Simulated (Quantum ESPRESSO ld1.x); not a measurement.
Input file for ld1.x (Quantum ESPRESSO 7.5):

```
 &input
    atom='Cm',
    iswitch=1,
    rel=1,
    dft='BLYP',
    config='[Rn] 5f8',
    verbosity='high',
    prefix='ld1',
    max_out_wfc=37,
    file_charge='ld1.rho',
 /
```

Command: `OMP_NUM_THREADS=1 ld1.x < ld1.in > ld1.out`

Output:

```
     Program LD1 v.7.5 starts

     --------------------------- All-electron run ----------------------------

     scalar relativistic calculation

     atomic number is 96.00
     dft =BLYP   lsd =0 sic =0 latt =0  beta=0.20 tr2=1.0E-14
     Exchange-correlation= BLYP
                           (   1   3   1   3   0   0   0)
     mesh =2147 r(mesh) =  99.84828 a.u. xmin = -8.00 dx = 0.00800
     1 Ry =  13.60569312 eV, c = 137.03599908

     n l     nl                  e(Ry)          e(Ha)          e(eV)
     1 0     1S 1( 2.00)   -9481.729570454   -4740.864785227-129005.5028108
     2 0     2S 1( 2.00)   -1803.008674145    -901.504337072 -24531.1827185
     2 1     2P 1( 6.00)   -1472.602814635    -736.301407318 -20035.7819880
     3 0     3S 1( 2.00)    -462.088136235    -231.044068118  -6287.0293774
     3 1     3P 1( 6.00)    -371.393349388    -185.696674694  -5053.0639397
     4 0     4S 1( 2.00)    -121.321301761     -60.660650880  -1650.6604010
     4 1     4P 1( 6.00)     -91.780172787     -45.890086394  -1248.7328657
     3 2     3D 1(10.00)    -298.321870783    -149.160935392  -4058.8758258
     5 0     5S 1( 2.00)     -28.148264802     -14.074132401   -382.9766528
     5 1     5P 1( 6.00)     -18.825636054      -9.412818027   -256.1358270
     4 2     4D 1(10.00)     -63.995096982     -31.997548491   -870.6976509
     6 0     6S 1( 2.00)      -4.882314561      -2.441157280    -66.4272736
     5 2     5D 1(10.00)      -9.546628530      -4.773314265   -129.8884981
     4 3     4F 1(14.00)     -35.189232153     -17.594616076   -478.7738939
     6 1     6P 1( 6.00)      -2.720597736      -1.360298868    -37.0156179
     5 3     5F 1( 8.00)      -1.227091033      -0.613545516    -16.6954240

     final scf error:  6.8E-15 reached in  37 iterations

     Etot =  -62452.886594 Ry,  -31226.443297 Ha, -849714.809645 eV

     Ekin =   75035.806730 Ry,   37517.903365 Ha, 1020914.159607 eV
     Encl = -159465.140367 Ry,  -79732.570183 Ha,-2169633.763644 eV
     Eh   =   22998.953076 Ry,   11499.476538 Ha,  312916.697697 eV
     Exc  =   -1022.506033 Ry,    -511.253017 Ha,  -13911.903305 eV

     normalization and overlap integrals

     s(1S/1S) =  1.000000  <r> =   0.0128  <r2> =    0.0002  r(max) =   0.0075
     s(1S/2S) = -0.060488
     s(1S/3S) = -0.026342
     s(1S/4S) = -0.013459
     s(1S/5S) = -0.006895
     s(1S/6S) = -0.003066
     s(2S/2S) =  1.000000  <r> =   0.0536  <r2> =    0.0034  r(max) =   0.0450
     s(2S/3S) = -0.017509
     s(2S/4S) = -0.008498
     s(2S/5S) = -0.004299
     s(2S/6S) = -0.001906
     s(2P/2P) =  1.000000  <r> =   0.0506  <r2> =    0.0031  r(max) =   0.0390
     s(2P/3P) = -0.012986
     s(2P/4P) = -0.006023
     s(2P/5P) = -0.002922
     s(2P/6P) = -0.001128
     s(3S/3S) =  1.000000  <r> =   0.1385  <r2> =    0.0220  r(max) =   0.1284
     s(3S/4S) = -0.006347
     s(3S/5S) = -0.003079
     s(3S/6S) = -0.001353
     s(3P/3P) =  1.000000  <r> =   0.1439  <r2> =    0.0240  r(max) =   0.1316
     s(3P/4P) = -0.005155
     s(3P/5P) = -0.002398
     s(3P/6P) = -0.000918
     s(4S/4S) =  1.000000  <r> =   0.2986  <r2> =    0.1006  r(max) =   0.2836
     s(4S/5S) = -0.002276
     s(4S/6S) = -0.000972
     s(4P/4P) =  1.000000  <r> =   0.3238  <r2> =    0.1190  r(max) =   0.3072
     s(4P/5P) = -0.001818
     s(4P/6P) = -0.000678
     s(3D/3D) =  1.000000  <r> =   0.1312  <r2> =    0.0201  r(max) =   0.1086
     s(3D/4D) = -0.003788
     s(3D/5D) = -0.001569
     s(5S/5S) =  1.000000  <r> =   0.6128  <r2> =    0.4196  r(max) =   0.5825
     s(5S/6S) = -0.000659
     s(5P/5P) =  1.000000  <r> =   0.6928  <r2> =    0.5386  r(max) =   0.6516
     s(5P/6P) = -0.000452
     s(4D/4D) =  1.000000  <r> =   0.3351  <r2> =    0.1291  r(max) =   0.3096
     s(4D/5D) = -0.001334
     s(6S/6S) =  1.000000  <r> =   1.3550  <r2> =    2.0526  r(max) =   1.2357
     s(5D/5D) =  1.000000  <r> =   0.8064  <r2> =    0.7386  r(max) =   0.7288
     s(4F/4F) =  1.000000  <r> =   0.3275  <r2> =    0.1250  r(max) =   0.2660
     s(4F/5F) = -0.000667
     s(6P/6P) =  1.000000  <r> =   1.7037  <r2> =    3.2705  r(max) =   1.4973
     s(5F/5F) =  1.000000  <r> =   1.2745  <r2> =    2.0260  r(max) =   0.9265

     ------------------------ End of All-electron run ------------------------
```

Run on one thread of a shared host, so times are rough (Intel(R) Xeon(R) Processor @ 2.60GHz): 0.88 s of CPU time, 0.93 s wall, 37 iterations on 2147 mesh points.
